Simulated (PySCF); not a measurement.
Species: Au(SPMe3)(OH), C3H10AuOPS (singlet state).
Bonds: Au1–S2, Au1–O16, S2–P3, P3–C4, P3–C5, P3–C6. Hydrogens: H7, H8, H9 on C4; H10, H11, H12 on C5; H13, H14, H15 on C6; H17 on O16.

Computed by this run: PySCF, PBE0-D3(BJ)/def2-SVP geometry optimisation, gas phase, def2 core potentials past Kr; density fitting, grid level 1; the optimiser is geomeTRIC in internal coordinates, started from a GFN2-xTB structure with every atom displaced at random (about 0.03 Å).

Step 15: E = -29117.4021 eV
```
atom  x, y, z in Å  |  force x, y, z in eV/Å
Au1     0.7146   -1.7098   -2.0988   -0.044   0.106   0.075
S2      0.6366   -1.9965    0.2319    0.061  -0.038   0.033
P3      0.0317   -0.1219    0.6309    0.036   0.011  -0.058
C4     -1.5742    0.2682   -0.0914   -0.243   0.035  -0.050
C5     -0.1786    0.1110    2.4129    0.008   0.043   0.100
C6      1.1869    1.1550    0.0658   -0.047  -0.096  -0.014
H7     -1.8730    1.3033    0.1344    0.035   0.002   0.012
H8     -2.3180   -0.4286    0.3222    0.024  -0.008  -0.017
H9     -1.5266    0.1156   -1.1785    0.054   0.005  -0.032
H10    -0.5310    1.1342    2.6136    0.008  -0.013   0.008
H11    -0.9201   -0.6090    2.7869    0.015  -0.019  -0.019
H12     0.7731   -0.0553    2.9366    0.020  -0.030  -0.046
H13     1.3496    0.9967   -1.0108    0.019   0.040   0.000
H14     2.1422    1.0313    0.5939    0.019  -0.007  -0.016
H15     0.7750    2.1583    0.2476    0.008   0.020   0.021
O16     0.8104   -1.2947   -4.0272    0.074  -0.063  -0.004
H17     0.4729   -2.0582   -4.5098   -0.046   0.012   0.008
```

Step 16: E = -29117.4061 eV
```
atom  x, y, z in Å  |  force x, y, z in eV/Å
Au1     0.7410   -1.7370   -2.0818   -0.008   0.167   0.093
S2      0.6463   -2.0168    0.2459    0.056  -0.065   0.053
P3      0.0428   -0.1374    0.6299    0.090   0.011  -0.040
C4     -1.5597    0.2405   -0.0983   -0.351   0.059  -0.094
C5     -0.1854    0.1217    2.4064   -0.008   0.068   0.100
C6      1.1965    1.1400    0.0605   -0.073  -0.093  -0.026
H7     -1.8517    1.2844    0.0935    0.047   0.005   0.009
H8     -2.3083   -0.4327    0.3454    0.034  -0.019  -0.027
H9     -1.5240    0.0504   -1.1803    0.075   0.010  -0.013
H10    -0.5480    1.1470    2.5783    0.014  -0.017   0.015
H11    -0.9301   -0.5920    2.7860    0.025  -0.032  -0.021
H12     0.7587   -0.0235    2.9490    0.032  -0.047  -0.054
H13     1.3988    0.9468   -1.0037    0.025   0.038   0.000
H14     2.1339    1.0606    0.6274    0.022  -0.016  -0.020
H15     0.7537    2.1387    0.1871    0.024   0.020   0.033
O16     0.9116   -1.3135   -4.0017    0.015  -0.105  -0.010
H17     0.2952   -1.8776   -4.4833   -0.019   0.016   0.003
```

Step 17: E = -29117.4191 eV
```
atom  x, y, z in Å  |  force x, y, z in eV/Å
Au1     0.7348   -1.7334   -2.0601    0.032   0.110   0.039
S2      0.6471   -2.0175    0.2612    0.024  -0.022   0.054
P3      0.0366   -0.1354    0.6251    0.086  -0.014   0.019
C4     -1.5632    0.2422   -0.1151   -0.250   0.056  -0.084
C5     -0.1807    0.1205    2.4054   -0.027   0.059   0.029
C6      1.1908    1.1427    0.0606   -0.065  -0.031  -0.026
H7     -1.8610    1.2808    0.0957    0.030   0.006   0.005
H8     -2.3122   -0.4461    0.3025    0.025  -0.023  -0.021
H9     -1.5043    0.0762   -1.2011    0.048   0.010   0.023
H10    -0.5422    1.1434    2.5913    0.012  -0.011   0.015
H11    -0.9172   -0.6006    2.7865    0.020  -0.025  -0.008
H12     0.7731   -0.0303    2.9290    0.024  -0.037  -0.029
H13     1.3764    0.9810   -1.0115    0.015   0.005  -0.001
H14     2.1376    1.0438    0.6090    0.012  -0.019  -0.017
H15     0.7579    2.1418    0.2211    0.031   0.001   0.030
O16     0.9168   -1.3306   -3.9825    0.000  -0.083  -0.023
H17     0.2810   -1.8792   -4.4567   -0.017   0.018  -0.005
```

Step 18: E = -29117.4318 eV
```
atom  x, y, z in Å  |  force x, y, z in eV/Å
Au1     0.7359   -1.7298   -2.0348    0.099   0.010  -0.041
S2      0.6490   -2.0082    0.2798   -0.028   0.005   0.042
P3      0.0253   -0.1267    0.6222   -0.017  -0.027   0.049
C4     -1.5747    0.2491   -0.1348   -0.012   0.023  -0.037
C5     -0.1753    0.1203    2.4071   -0.016   0.019  -0.044
C6      1.1785    1.1484    0.0591   -0.012   0.068  -0.011
H7     -1.8846    1.2777    0.1041   -0.005  -0.001   0.002
H8     -2.3185   -0.4679    0.2394    0.001  -0.011  -0.010
H9     -1.4741    0.1202   -1.2234   -0.010   0.011   0.041
H10    -0.5359    1.1374    2.6199    0.008   0.001   0.011
H11    -0.8955   -0.6166    2.7888    0.006  -0.007   0.011
H12     0.7945   -0.0410    2.8978    0.003  -0.010   0.018
H13     1.3350    1.0274   -1.0226   -0.005  -0.024  -0.002
H14     2.1401    1.0154    0.5743   -0.001  -0.017  -0.010
H15     0.7699    2.1491    0.2711    0.031  -0.018   0.015
O16     0.9629   -1.4044   -3.9667   -0.036  -0.035  -0.021
H17     0.2388   -1.8510   -4.4210   -0.006   0.013  -0.014
```

**Question.** Estimate the geometry and energy of step 19. (The exact step hangs on the optimiser's Hessian estimate; all steps are aligned on step 18, rigid shifts and turns removed.)

**Answer.** E = -29117.4342 eV, largest force 0.102 eV/Å
```
atom  x, y, z in Å  |  force x, y, z in eV/Å
Au1     0.7424   -1.7256   -2.0433    0.091  -0.023  -0.039
S2      0.6457   -1.9970    0.2734   -0.028   0.008   0.008
P3      0.0202   -0.1186    0.6237   -0.062   0.005   0.031
C4     -1.5831    0.2600   -0.1314    0.063   0.001  -0.006
C5     -0.1744    0.1182    2.4107    0.007  -0.006  -0.037
C6      1.1734    1.1567    0.0608    0.006   0.049  -0.001
H7     -1.9021    1.2810    0.1266   -0.011  -0.001   0.004
H8     -2.3203   -0.4734    0.2232   -0.007  -0.002  -0.002
H9     -1.4738    0.1535   -1.2210   -0.018   0.008   0.018
H10    -0.5336    1.1330    2.6361    0.004   0.004   0.003
H11    -0.8903   -0.6241    2.7903   -0.002   0.001   0.008
H12     0.7983   -0.0491    2.8942   -0.005   0.001   0.016
H13     1.3083    1.0517   -1.0256   -0.009  -0.016  -0.003
H14     2.1437    1.0005    0.5527   -0.002  -0.013  -0.005
H15     0.7849    2.1587    0.3007    0.014  -0.013   0.006
O16     0.9820   -1.4431   -3.9812   -0.035  -0.015   0.003
H17     0.2502   -1.8830   -4.4298   -0.007   0.014  -0.005
```

The energy changes by -0.0024 eV. The first-order estimate −F·Δx gives -0.0040 eV and the mean of the old and new forces, exact on a quadratic surface, -0.0027 eV. The step makes an angle of 78° with the force vector and moves no atom by more than 0.046 Å.

What follows is the cost of the whole optimisation. Hardware: Arm Neoverse V2, one thread (shared host). Cost: 6.0 min of wall time, 0.76 GiB resident at most.
